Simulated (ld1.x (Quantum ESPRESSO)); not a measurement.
## manganese: TM pseudisation with LDA (PZ), scalar-relativistic reference atom.

Input for ld1.x (Quantum ESPRESSO) 7.5:

```
&input
   title='Mn', zed=25., rel=1, dft='PZ', iswitch=3,
   config='[Ar] 3d5 4s1.75 4p0.25',
   nld=3, rlderiv=2.90, eminld=-3.0, emaxld=5.0, deld=0.02
 /
 &inputp
   pseudotype=2, tm=.true., lloc=0,
   nlcc=.true., new_core_ps=.true., rcore=1.25,
   file_pseudopw='Mn.UPF', file_wfcaegen='ae.wfc', file_wfcncgen='nc.wfc', file_beta='beta', file_chi='chi'
 /
3
4P  2  1   0.25   0.00  2.65  2.65  0.0
3D  3  2   5.00   0.00  1.55  1.55  0.0
4S  1  0   1.75   0.00  2.00  2.00  0.0
 &test
   configts(1)='3d5 4s1.75 4p0.25'
 /
```

Command:

```bash
ld1.x < Mn.in > Mn.out
```

Resulting log (shortened: banner, matrices, multipoles, cross overlaps and the repeated all-electron block are left out):

```
Program LD1 v.7.5
     --------------------------- All-electron run ----------------------------

     Mn
     scalar relativistic calculation

     atomic number is 25.00
     dft =PZ   lsd =0 sic =0 latt =0  beta=0.20 tr2=1.0E-14
     Exchange-correlation= PZ
                           (   1   1   0   0   0   0   0)
     mesh =1187 r(mesh) = 100.09544 a.u. xmin = -7.00 dx = 0.01250
     1 Ry =  13.60569312 eV, c = 137.03599908

     n l     nl                  e(Ry)          e(Ha)          e(eV)
     1 0     1S 1( 2.00)      -471.4979      -235.7490     -6415.0564
     2 0     2S 1( 2.00)       -54.5816       -27.2908      -742.6205
     2 1     2P 1( 6.00)       -46.3178       -23.1589      -630.1859
     3 0     3S 1( 2.00)        -6.3084        -3.1542       -85.8304
     3 1     3P 1( 6.00)        -4.0361        -2.0180       -54.9134
     3 2     3D 1( 5.00)        -0.5453        -0.2726        -7.4187
     4 0     4S 1( 1.75)        -0.4087        -0.2044        -5.5612
     4 1     4P 1( 0.25)        -0.1246        -0.0623        -1.6959

     final scf error:  3.8E-15 reached in  30 iterations

     Etot =   -2312.205416 Ry,   -1156.102708 Ha,  -31459.157322 eV

     Ekin =    2336.593720 Ry,    1168.296860 Ha,   31790.977107 eV
     Encl =   -5523.394205 Ry,   -2761.697103 Ha,  -75149.606554 eV
     Eh   =     974.007639 Ry,     487.003820 Ha,   13252.049041 eV
     Exc  =     -99.412570 Ry,     -49.706285 Ha,   -1352.576915 eV

     normalization and overlap integrals

     s(1S/1S) =  1.000000  <r> =   0.0610  <r2> =    0.0050  r(max) =   0.0400
     s(2S/2S) =  1.000000  <r> =   0.2801  <r2> =    0.0927  r(max) =   0.2331
     s(2P/2P) =  1.000000  <r> =   0.2474  <r2> =    0.0753  r(max) =   0.1885
     s(3S/3S) =  1.000000  <r> =   0.8532  <r2> =    0.8413  r(max) =   0.7361
     s(3P/3P) =  1.000000  <r> =   0.9054  <r2> =    0.9684  r(max) =   0.7547
     s(3D/3D) =  1.000000  <r> =   1.2181  <r2> =    2.0039  r(max) =   0.7547
     s(4S/4S) =  1.000000  <r> =   3.0486  <r2> =   10.7975  r(max) =   2.4747
     s(4P/4P) =  1.000000  <r> =   4.3725  <r2> =   22.8469  r(max) =   3.3405

     ------------------------ End of All-electron run ------------------------

     --------------------- Generating NC pseudopotential ---------------------

      Generating local pot.: lloc=0, matching radius rcloc =   2.0000

      Computing core charge for nlcc:

       r > 1.26 : true rho core
      Core charge pseudized with two Bessel functions
      Integrated core pseudo-charge :   9.46

      Wfc   4P  rcut= 2.667  Using Troullier-Martins method

      Wfc   3D  rcut= 1.539  Using Troullier-Martins method

     ------------------- End of pseudopotential generation -------------------

     Computing logarithmic derivative in   2.89329
     Computing logarithmic derivative in   2.89329
     Computing the partial wave expansion
       no projector for channel:   0
     R is outside the sphere for l=    1 j= 0.00
     R is outside the sphere for l=    2 j= 0.00

     ---------------------- Testing the pseudopotential ----------------------

     Mn
     scalar relativistic calculation

     atomic number is 25.00   valence charge is  7.00
     dft =PZ   lsd =0 sic =0 latt =0  beta=0.20 tr2=1.0E-14
     mesh =1187 r(mesh) = 100.09544 xmin = -7.00 dx = 0.01250

     n l     nl             e AE (Ry)        e PS (Ry)    De AE-PS (Ry)
     3 2     3D   1( 5.00)       -0.54526       -0.54527        0.00000
     1 0     4S   1( 1.75)       -0.40874       -0.40874       -0.00000
     2 1     4P   1( 0.25)       -0.12465       -0.12465       -0.00000

     eps = 8.1E-15  iter = 18

     Etot =   -2312.205416 Ry,   -1156.102708 Ha,  -31459.157322 eV
     Etotps =   -45.984163 Ry,     -22.992081 Ha,    -625.646408 eV

     Ekin =      50.080650 Ry,      25.040325 Ha,     681.381957 eV
     Encl =     -42.273957 Ry,     -21.136978 Ha,    -575.166480 eV
     Ehrt =      27.091528 Ry,      13.545764 Ha,     368.599015 eV
     Ecxc =     -26.002621 Ry,     -13.001311 Ha,    -353.783682 eV
     (Ecc =     -16.228819 Ry,      -8.114410 Ha,    -220.804337 eV)
     Epseu=     -54.879763 Ry,     -27.439882 Ha,    -746.677217 eV

     ---------------------- End of pseudopotential test ----------------------
```

Generation and configuration tests took about 5.7 s on one core of a shared server CPU.

Transferability test of the new file with ld1.x, input:

```
&input
   title='Mn', zed=25., rel=1, dft='PZ', iswitch=2,
   config='[Ar] 3d5 4s1.75 4p0.25'
 /
 &test
   file_pseudo='Mn.UPF', nconf=10,
   configts(1)='3d5 4s1.75 4p0.25',
   configts(2)='3d5 4s2 4p0',
   configts(3)='3d5 4s1 4p0',
   configts(4)='3d5 4s0 4p0',
   configts(5)='3d6 4s0 4p0',
   configts(6)='3d6 4s1 4p0',
   configts(7)='3d5 4s0 4p2',
   configts(8)='3d5.5 4s1.5 4p0',
   configts(9)='3d5 4s1.75 4p0.25', lsdts(9)=1,
   configts(10)='3d5 4s2 4p0', lsdts(10)=1
 /
```

```bash
ld1.x < Mn.test.in > Mn.test.out
```

Pseudopotential blocks of its output, shortened (energy terms left out; the distinct warnings before each block abridged to one line each):

```
     ---------------------- Testing the pseudopotential ----------------------

     n l     nl             e AE (Ry)        e PS (Ry)    De AE-PS (Ry)
     3 2     3D   1( 5.00)       -0.54526       -0.54527        0.00000
     1 0     4S   1( 1.75)       -0.40874       -0.40874       -0.00000
     2 1     4P   1( 0.25)       -0.12465       -0.12465       -0.00000

     eps = 4.8E-15  iter = 15

     Etot =   -2312.205416 Ry,   -1156.102708 Ha,  -31459.157322 eV
     Etotps =   -45.984164 Ry,     -22.992082 Ha,    -625.646428 eV

     ---------------------- End of pseudopotential test ----------------------

          ---------------------- Testing the pseudopotential ----------------------

     n l     nl             e AE (Ry)        e PS (Ry)    De AE-PS (Ry)
     3 2     3D   1( 5.00)       -0.51502       -0.51504        0.00002
     1 0     4S   1( 2.00)       -0.38878       -0.38873       -0.00004
     2 1     4P   1( 0.00)       -0.10838       -0.10839        0.00001

     eps = 3.4E-15  iter =  9

     Etot =   -2312.275944 Ry,   -1156.137972 Ha,  -31460.116915 eV
     Etotps =   -46.054690 Ry,     -23.027345 Ha,    -626.605983 eV
     dEtot_ae =      -0.070529 Ry
     dEtot_ps =      -0.070526 Ry,   Delta E=      -0.000003 Ry

     ---------------------- End of pseudopotential test ----------------------

          BEWARE! Errors in PS-KS equations
     ---------------------- Testing the pseudopotential ----------------------

     n l     nl             e AE (Ry)        e PS (Ry)    De AE-PS (Ry)
     3 2     3D   1( 5.00)       -1.11813       -1.11462       -0.00351
     1 0     4S   1( 1.00)       -0.89453       -0.89534        0.00081
     2 1     4P   1( 0.00)       -0.54353       -0.54418        0.00065

     eps = 2.4E-15  iter =  7

     Etot =   -2311.639903 Ry,   -1155.819951 Ha,  -31451.463127 eV
     Etotps =   -45.418316 Ry,     -22.709158 Ha,    -617.947672 eV
     dEtot_ae =       0.565513 Ry
     dEtot_ps =       0.565848 Ry,   Delta E=      -0.000335 Ry

     ---------------------- End of pseudopotential test ----------------------

          ---------------------- Testing the pseudopotential ----------------------

     n l     nl             e AE (Ry)        e PS (Ry)    De AE-PS (Ry)
     3 2     3D   1( 5.00)       -1.80947       -1.80497       -0.00450
     1 0     4S   1( 0.00)       -1.43943       -1.44419        0.00476
     2 1     4P   1( 0.00)       -1.02222       -1.02624        0.00402

     eps = 3.1E-17  iter =  7

     Etot =   -2310.472970 Ry,   -1155.236485 Ha,  -31435.586200 eV
     Etotps =   -44.249031 Ry,     -22.124516 Ha,    -602.038740 eV
     dEtot_ae =       1.732445 Ry
     dEtot_ps =       1.735133 Ry,   Delta E=      -0.002688 Ry

     ---------------------- End of pseudopotential test ----------------------

          BEWARE! Errors in PS-KS equations
     ---------------------- Testing the pseudopotential ----------------------

     n l     nl             e AE (Ry)        e PS (Ry)    De AE-PS (Ry)
     3 2     3D   1( 6.00)       -0.80893       -0.77832       -0.03061  !
     1 0     4S   1( 0.00)       -0.78047       -0.79158        0.01111  !
     2 1     4P   1( 0.00)       -0.45889       -0.47021        0.01132  !

     eps = 8.6E-16  iter = 11

     Etot =   -2311.759690 Ry,   -1155.879845 Ha,  -31453.092916 eV
     Etotps =   -45.512679 Ry,     -22.756340 Ha,    -619.231549 eV
     dEtot_ae =       0.445726 Ry
     dEtot_ps =       0.471485 Ry,   Delta E=      -0.025759 Ry

     ---------------------- End of pseudopotential test ----------------------

          ---------------------- Testing the pseudopotential ----------------------

     n l     nl             e AE (Ry)        e PS (Ry)    De AE-PS (Ry)
     3 2     3D   1( 6.00)       -0.26518       -0.24568       -0.01951  !
     1 0     4S   1( 1.00)       -0.31900       -0.32669        0.00770  !
     2 1     4P   1( 0.00)       -0.07524       -0.08013        0.00489

     eps = 5.6E-15  iter = 10

     Etot =   -2312.305170 Ry,   -1156.152585 Ha,  -31460.514556 eV
     Etotps =   -46.067398 Ry,     -23.033699 Ha,    -626.778878 eV
     dEtot_ae =      -0.099755 Ry
     dEtot_ps =      -0.083234 Ry,   Delta E=      -0.016521 Ry

     ---------------------- End of pseudopotential test ----------------------

          BEWARE! Errors in PS-KS equations
     ---------------------- Testing the pseudopotential ----------------------

     n l     nl             e AE (Ry)        e PS (Ry)    De AE-PS (Ry)
     3 2     3D   1( 5.00)       -0.72824       -0.73047        0.00223
     1 0     4S   1( 0.00)       -0.52166       -0.52220        0.00054
     2 1     4P   1( 2.00)       -0.20824       -0.20826        0.00002

     eps = 6.3E-15  iter =  9

     Etot =   -2311.681970 Ry,   -1155.840985 Ha,  -31452.035486 eV
     Etotps =   -45.460282 Ry,     -22.730141 Ha,    -618.518652 eV
     dEtot_ae =       0.523445 Ry
     dEtot_ps =       0.523882 Ry,   Delta E=      -0.000437 Ry

     ---------------------- End of pseudopotential test ----------------------

          ---------------------- Testing the pseudopotential ----------------------

     n l     nl             e AE (Ry)        e PS (Ry)    De AE-PS (Ry)
     3 2     3D   1( 5.50)       -0.37692       -0.36177       -0.01516  !
     1 0     4S   1( 1.50)       -0.35131       -0.35406        0.00275
     2 1     4P   1( 0.00)       -0.09042       -0.09239        0.00198

     eps = 2.3E-15  iter = 10

     Etot =   -2312.313063 Ry,   -1156.156531 Ha,  -31460.621934 eV
     Etotps =   -46.086936 Ry,     -23.043468 Ha,    -627.044712 eV
     dEtot_ae =      -0.107647 Ry
     dEtot_ps =      -0.102772 Ry,   Delta E=      -0.004875 Ry

     ---------------------- End of pseudopotential test ----------------------

          BEWARE! Errors in PS-KS equations
     ---------------------- Testing the pseudopotential ----------------------

     n l     nl             e AE (Ry)        e PS (Ry)    De AE-PS (Ry)
     3 2     3D   1( 5.00)       -0.63522       -0.63775        0.00253
     1 0     4S   1( 1.00)       -0.44162       -0.44156       -0.00006
     2 1     4P   1( 0.25)       -0.14199       -0.14175       -0.00024
     3 2     3D   2( 0.00)       -0.33192       -0.31923       -0.01269  !
     1 0     4S   2( 0.75)       -0.34669       -0.34710        0.00041
     2 1     4P   2( 0.00)       -0.09584       -0.09657        0.00073

     eps = 7.6E-15  iter = 12

     Etot =   -2312.593940 Ry,   -1156.296970 Ha,  -31464.443471 eV
     Etotps =   -46.391059 Ry,     -23.195530 Ha,    -631.182516 eV
     dEtot_ae =      -0.388525 Ry
     dEtot_ps =      -0.406895 Ry,   Delta E=       0.018370 Ry

     ---------------------- End of pseudopotential test ----------------------

          ---------------------- Testing the pseudopotential ----------------------

     n l     nl             e AE (Ry)        e PS (Ry)    De AE-PS (Ry)
     3 2     3D   1( 5.00)       -0.60666       -0.60878        0.00212
     1 0     4S   1( 1.00)       -0.41688       -0.41678       -0.00010
     2 1     4P   1( 0.00)       -0.12129       -0.12103       -0.00026
     3 2     3D   2( 0.00)       -0.31114       -0.29806       -0.01308  !
     1 0     4S   2( 1.00)       -0.34425       -0.34476        0.00051
     2 1     4P   2( 0.00)       -0.09306       -0.09386        0.00081

     eps = 3.6E-17  iter = 12

     Etot =   -2312.647418 Ry,   -1156.323709 Ha,  -31465.171075 eV
     Etotps =   -46.444716 Ry,     -23.222358 Ha,    -631.912551 eV
     dEtot_ae =      -0.442003 Ry
     dEtot_ps =      -0.460552 Ry,   Delta E=       0.018549 Ry

     ---------------------- End of pseudopotential test ----------------------
```
